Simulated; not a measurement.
All-electron atom: Gd3+ in [Kr] 4d10 4f8 5s2 5p5 (not the ground configuration).

Method: scalar-relativistic Kohn-Sham, LDA (Slater exchange, Perdew-Wang correlation), spin-polarised, spherical densities, finite nucleus; open shells are filled with parallel spins first (spin-orbit coupling, left out, can overturn this in heavy ions); Fermi nuclear charge, rms radius 5.1569 fm; computed with a radial shooting solver on a logarithmic mesh with Libxc functionals.

Energy parts (hartree):
| part | energy |
|---|---|
| total | -11260.8309 |
| kinetic | 12086.9527 |
| electron-nucleus | -27428.6451 |
| Hartree | 4321.6962 |
| exchange-correlation | -240.8348 |

Orbitals (lengths in bohr, moments of r in powers of bohr; <r^-3> diverges for s and p1/2; r(90%) holds 90 % of the orbital's charge):
orbital  occ.  eigenvalue (hartree)  <r^-3>  r(90%)
1s up       1             -1840.004       -  0.0397
1s down     1             -1840.001       -  0.0397
2s up       1             -304.4782       -   0.144
2s down     1             -304.4736       -   0.144
2p up       3             -271.1977   11420   0.134
2p down     3             -271.1933   11420   0.134
3s up       1             -68.04992       -   0.359
3s down     1             -67.96678       -   0.359
3p up       3             -57.73502    2392   0.364
3p down     3             -57.65236    2397   0.364
3d up       5             -44.07008   323.0   0.345
3d down     5             -44.00510   323.7   0.344
4s up       1             -14.34368       -   0.796
4s down     1             -14.15875       -   0.796
4p up       3             -10.94739   534.1   0.854
4p down     3             -10.76366   533.5   0.855
4d up       5              -6.24664   59.99   0.962
4d down     5              -6.06474   59.85   0.963
4f up       7              -1.17957   7.803    1.51
4f down     1              -1.01304   7.529    1.60
5s up       1              -2.74825       -    1.91
5s down     1              -2.62431       -    1.94
5p up       3              -1.91569   75.76    2.23
5p down     2              -1.81377   71.63    2.28

The highest occupied level is 4f down at -27.566 eV. The density falls to 0.001 e/bohr^3 at r = 3.26 bohr.

The run behind this took 0.73 s on one thread (processor not recorded).
